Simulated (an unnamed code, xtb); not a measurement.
One start, two levels: tellurium hexafluoride (intended: SMILES F[Te](F)(F)(F)(F)F), all coordinates scaled by 1.25.

```xyz
7

F      1.4383     0.0912    -1.8589
Te    -0.0023    -0.0022     0.0009
F     -1.7205     0.9338    -1.3101
F      1.7392    -0.8896     1.3087
F     -0.6417    -2.1720    -0.6279
F      0.6611     2.1571     0.6608
F     -1.4739    -0.1183     1.8265
```
Charge 0, spin multiplicity 1.

With GFN2-xTB (xtb 6.7.1) the first stationary point (minimum) lies 122.3 kcal/mol below the start; the intended bonds are there; point group Oh.

Problem. What does PBE0/def2-TZVP with def2 ECPs, restricted as run in the unnamed code give from the same start?

Solution. The same connectivity: the first stationary point (minimum) lies 251.9 kcal/mol below the start; the intended bonds are there; point group Oh.
Bond lengths (Å): F1–Te2 1.830, Te2–F3 1.830, Te2–F4 1.830, Te2–F5 1.830, Te2–F6 1.830, Te2–F7 1.830; angles (°): F1–Te2–F3 90.0, F1–Te2–F4 90.0, F1–Te2–F5 90.0, F1–Te2–F6 90.0, F1–Te2–F7 180.0, F3–Te2–F4 180.0, F3–Te2–F5 90.0, F3–Te2–F6 90.0, F3–Te2–F7 90.0, F4–Te2–F5 90.0, F4–Te2–F6 90.0, F4–Te2–F7 90.0, F5–Te2–F6 180.0, F5–Te2–F7 90.0 (the first ones only).  Bonds are judged by distance (1.2 times the sum of covalent radii, 1.32 for bridging hydrogen, 1.5 where pieces are held stiffly; atoms across a flat four-ring of two O, N, S or halogen bridges, and doubly bridged s-block atoms, are not joined).
